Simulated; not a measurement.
Values are calculated unless marked as measured or tabulated.
All-electron atom: Md64+ in [Kr] 4d1.

Code: a radial shooting solver on a logarithmic mesh with Libxc functionals. Model: scalar-relativistic Kohn-Sham, BLYP, spin-polarised, spherical densities, finite nucleus; open shells are filled with parallel spins first (spin-orbit coupling, left out, can overturn this in heavy ions); Fermi nuclear charge, rms radius 5.89 fm (estimated from 0.836 A^(1/3) + 0.57 fm).

Energy parts (hartree):
part                       energy
total                 -32129.6528
kinetic                40234.8136
electron-nucleus      -77311.5512
Hartree                 5347.8350
exchange-correlation    -400.7502

Orbitals (lengths in bohr, moments of r in powers of bohr; r(90%) holds 90 % of the orbital's charge):
orbital  occ.  eigenvalue (hartree)  <1/r>  r(90%)      <r>       <r^4>
1s up       1             -5517.893  146.7  0.0221  0.01181   1.170e-07
1s down     1             -5517.892  146.7  0.0221  0.01181   1.170e-07
2s up       1             -1186.518  34.69  0.0777  0.04946  0.00001517
2s down     1             -1186.452  34.69  0.0777  0.04946  0.00001517
2p up       3             -978.1035  27.30  0.0778  0.04744  0.00001534
2p down     3             -978.0442  27.30  0.0778  0.04744  0.00001534
3s up       1             -409.1699  12.83   0.186   0.1265   0.0005051
3s down     1             -409.1332  12.83   0.186   0.1265   0.0005048
3p up       3             -351.8512  10.80   0.197   0.1322   0.0006357
3p down     3             -351.8100  10.80   0.197   0.1322   0.0006352
3d up       5             -310.7167  9.892   0.185   0.1203   0.0004815
3d down     5             -310.6568  9.892   0.185   0.1203   0.0004812
4s up       1             -194.8605  6.167   0.358   0.2529    0.007204
4s down     1             -194.6708  6.168   0.358   0.2528    0.007205
4p up       3             -173.7840  5.411   0.383   0.2682    0.009338
4p down     3             -173.5949  5.411   0.383   0.2683    0.009342
4d up       1             -157.4054  5.010   0.386   0.2658    0.009484
4d down     0             -157.2161  5.010   0.386   0.2658    0.009490
5s up       0             -113.4706  3.556   0.598   0.4305     0.05771
5s down     0             -113.3635  3.553   0.599   0.4308     0.05788
5p up       0             -103.8361  3.197   0.638   0.4570     0.07414
5p down     0             -103.7420  3.193   0.638   0.4575     0.07442

The highest occupied level is 4d up at -4283.2 eV. The density falls to 0.001 e/bohr^3 at r = 0.73 bohr. Spin moment in Bohr magnetons: 1. The spin density at the nucleus is -101.49 e/bohr^3 (1s -7.56, 2s -73.53, 3s 2.55, 4s -22.95). The electron density at the nucleus is 1.497e+07 e/bohr^3 (large components only).

Timing: the run behind this needed 0.22 s of wall time on one thread (processor not recorded).
